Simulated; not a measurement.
Two structures of CH₆BClO, singlet, reached by relaxing down either side of one saddle point (PBE0-D4/def2-TZVP). Energies are electronic, without zero-point energy. Program: an electronic-structure code. Basis: def2-TZVPP and def2-QZVPP. Cores are frozen in the correlated methods. Extrapolation: Hartree–Fock as exp(−7.88 √X), correlation as X^−2.97. First:

```
10
angstrom
B -1.1576 0.3045 -0.9095
O -0.1097 0.1765 -0.0752
C 0.4490 -1.0817 0.2769
H -1.6579 -0.6747 -1.3894
H -1.5344 1.4164 -1.1264
H 0.7529 1.5826 0.7318
Cl 1.4632 2.4611 1.3737
H 1.4976 -1.0928 -0.0225
H 0.3860 -1.1997 1.3592
H -0.0890 -1.8922 -0.2186
```

Second:

B1  (-0.705, 0.890, -0.699)
O2  (-0.311, 0.105, 0.656)
C3  (0.514, -1.068, 0.498)
H4  (-1.125, 0.029, -1.420)
H5  (-1.468, 1.733, -0.320)
H6  (0.137, 0.742, 1.229)
Cl7  (0.882, 1.621, -1.309)
H8  (0.713, -1.482, 1.485)
H9  (-0.071, -1.764, -0.097)
H10  (1.434, -0.805, -0.023)
(Å)

(1) Which bonds change from the first to the second?

(2) Give the saddle point's structure and its height above each. (Judge from chemistry; the value comes from the calculation.)

T1 diagnostic: at most 0.013.

Results:

(1) CH₅BO ([BH2][O][CH3]) + HCl → BH₂Cl ([BH2][Cl]) + CH₄O ([CH3][OH]) (still joined by a long B–O bond); bonds formed: B1–Cl7, O2–H6; bonds broken: H6–Cl7; bonds weakened to dative contacts: B1–O2.

(2) The calculation gives: 0.920 eV above the first and 0.929 eV above the second (CCSD(T) at an estimated basis limit (MP2 extrapolated from triple and quadruple zeta, plus CCSD(T) − MP2 in triple zeta)).
```
10
angstrom
B -0.8456 0.6839 -0.5926
O -0.2874 0.1260 0.6358
C 0.3835 -1.1313 0.5364
H -0.7340 0.0289 -1.5833
H -1.7036 1.4891 -0.4252
H 0.5608 1.0838 0.4551
Cl 0.9805 2.0659 -0.5833
H 0.8150 -1.3557 1.5108
H -0.3388 -1.9021 0.2682
H 1.1697 -1.0884 -0.2217
```

Hydrogen chloride, the by-product of chloride precursors, can attack films and sites by steps of this kind.

Labels in which every atom is bracketed show which atoms are joined, not bond orders.

For scale, one of the runs: CCSD(T)/def2-TZVPP, 219 basis functions, launched by `dft run in.yaml --threads 4 --pin off --events-out ev --progress --plain --max-ram 9574MiB`. The run took 88 s on 4 CPU threads of an Intel Xeon (shared host), with 3.4 GiB of host memory at its peak.
